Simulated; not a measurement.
Gas-phase electronic energies from the program, PBE0-D4/def2-TZVP geometries. CBS: MP2 limit from def2 TZ/QZ plus the TZ coupled-cluster correction, frozen cores. This one scheme is used for every species. Functionals use def2-TZVPP. B3LYP here is the variant with VWN-RPA as its local correlation; programs differ in this. For Se outer-core shells are correlated without core-valence functions, which leaves a few kJ/mol of doubt a bond. Scalar relativity is left out up to krypton. One conformer a species, not always the lowest.

Consider the ligand exchange at a Zn–Se bond: `[CH3][Zn][Se]C` + CH₃SH → `C[S][Zn][CH3]` + `C[SeH]`.

(1) Is it downhill or uphill in electronic energy at CCSD(T)/CBS, and by how much? (An estimate is asked.)

(2) What do these levels give: B3LYP-D4, PBE-QIDH, BLYP, r2SCAN0, BHLYP, SCS-MP2/def2-QZVPP? (Estimate.)

Largest T1 diagnostic among the species: 0.013.

Results:

(1) The program gave: Uphill: ΔE = +20.0 kJ/mol.

(2) The program gave: B3LYP-D4 18.2, PBE-QIDH 18.9, BLYP 16.7, r2SCAN0 18.8, BHLYP 20.5, SCS-MP2/def2-QZVPP 18.7 kJ/mol.

From BLYP to BHLYP (50 % exact exchange), in def2-TZVPP and without D4, ΔE moves by +3.7 kJ/mol. In def2-TZVPP, CCSD(T) changes the Hartree–Fock value by −6.6 kJ/mol (the triples alone add −1.0 kJ/mol) and MP2 changes it by −6.3 kJ/mol. Leaving LDA and LC-ωPBE aside and taking each functional with its dispersion term where it has one, the values, not all of them listed here, spread over 8.7 kJ/mol, from B97M-V to BHLYP-D4.

Wall times of runs on species here (6 to 10 atoms): LC-wPBE/def2-TZVPP single point (3 runs), 0.4 to 2.6 s each on 4 threads; B3LYP-D4/def2-TZVPP single point (4 runs), 0.5 to 5.5 s each on 2 to 4 threads; MP2/def2-QZVPP single point, 9.5 s on 2 threads; PBE0-D4/def2-TZVP vibrational analysis (4 runs), 7.5 s to 2.2 min each on 2 to 4 threads. They ran on various Arm Neoverse and Intel Xeon processors (where recorded). Some hosts were shared, and the program was a development build.
